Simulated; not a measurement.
Input for the program:
Input:
```yaml
crystal:
  periodic: [false, false, false]
  atoms:
    - {symbol: F, position_ang: [0.72593759, 0.00067136, 0.01239948]}
    - {symbol: F, position_ang: [-0.72660899, -0.02451253, -0.01446555]}
basis:
  gaussian:
    orbitals: STO-3G
hamiltonian:
  xc: pbe
total_charge: -1
magnetization: {spin_polarized: true, initial_magnetization: 1}
relax: {}
```

Problem. Predict the total energy at the end of the optimisation from the program with PBE/STO-3G.

Solution. -392.395426 Ry

A gas-phase anion may not be bound at this level; its values then depend on the basis.
